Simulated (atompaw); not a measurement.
Pseudopotential generation for tin (Sn): PAW (atompaw), LDA (PW92), scalar-relativistic.

Sn, PAW, made with atompaw 4.2.0.5 (LDA (PW92), scalar-relativistic). Core [Kr], reference 4d10 5s1 5p0 (charge +3). Waves: 5s (bound): rc 2.15 bohr; 5s channel at -0.9 Ry: rc 2.15 bohr; 5p (bound, empty): rc 2.40 bohr; 5p channel at 1 Ry: rc 2.40 bohr; 4d (bound): rc 2.40 bohr; 4d channel at -3.75 Ry: rc 0.95 bohr. Local part: bessel scheme, radius 2.10 bohr. Core correction: smooth core density matched at 1.60 bohr. Augmentation charge: besselshape compensation charge, radius 2.00 bohr; PAW radius 2.40 bohr; waves and projectors: custom rrkj gramschmidtortho.

(1) Is a potential produced?

Answers

(1) No. atompaw 4.2.0.5 stopped with "atompaw: The overlap operator has at least one negative eigenvalue!": the overlap operator built from these waves and projectors is not positive definite.

Run time: the atompaw run behind this lasted 1.6 s of wall time on one thread (processor not recorded).
